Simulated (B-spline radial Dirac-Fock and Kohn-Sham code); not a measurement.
Level of theory: relaxed Dirac-Fock hole states (ΔSCF) with Breit and QED corrections and a finite nucleus; a radial atomic solver. Correlation and solid-state effects are left out.

Q: Identify the element and charge state from the binding energies below (tabulated ground configuration; the least bound level is included).

```
level  binding energy (eV)
2p3/2               3317.2
   3s                929.3
3p3/2                796.8
3d3/2                611.1
3d5/2                606.3
   4s                339.2
   4p                302.4
```

A: Rh¹³⁺: Z = 45 with 32 electrons, [Ar] 3d10 4s2 4p2.

Q: An atom or ion in its tabulated ground configuration has these computed binding energies (the last is its least bound level). Which is it?

```csv
level,binding energy (eV)
1s,22680.0
2s,3780.3
2p1/2,3520.7
2p3/2,3391.1
3s,1086.1
3p1/2,984.4
3d,788.7
```

A: Ru¹⁸⁺: Z = 44 with 26 electrons, [Ar] 3d8. The hydrogen-like estimate √(E/Ry) = 40.8 for the K level lies 3.2 below Z (screening lowers it, relativity raises it); the outermost level, at 788.7 eV, fixes the charge.

Q: Identify the element and charge state from the binding energies below (tabulated ground configuration; the least bound level is included).

```
level  binding energy (eV)
    K              65933.7
   L1              14836.2
   L2              14372.0
   L3              13303.9
   M1               5999.5
 M2,3               5673.3
```

A: Yb⁵⁷⁺: Z = 70 with 13 electrons, [Ne] 3s2 3p1. The hydrogen-like estimate √(E/Ry) = 69.6 for the K level lies 0.4 below Z (screening lowers it, relativity raises it); the outermost level, at 5673.3 eV, fixes the charge.

Q: Identify the element and charge state from the binding energies below (tabulated ground configuration; the least bound level is included).

| level | binding energy (eV) |
| --- | --- |
| 1s | 160576.8 |
| 2s | 39599.6 |
| 2p | 34430.0 |

A: No⁹³⁺: Z = 102 with 9 electrons, [He] 2s2 2p5. The hydrogen-like estimate √(E/Ry) = 108.6 for the K level lies 6.6 above Z (screening lowers it, relativity raises it); the outermost level, at 34430.0 eV, fixes the charge.

Q: Identify the element and charge state from the binding energies below (tabulated ground configuration; the least bound level is included).

```
level  binding energy (eV)
   1s              39619.6
   2s               8102.6
2p1/2               7751.7
2p3/2               7367.0
   3s               3049.6
3p1/2               2907.7
3p3/2               2814.9
```

A: Ba³⁸⁺: Z = 56 with 18 electrons, [Ne] 3s2 3p6. The hydrogen-like estimate √(E/Ry) = 54.0 for the K level lies 2.0 below Z (screening lowers it, relativity raises it); the outermost level, at 2814.9 eV, fixes the charge.
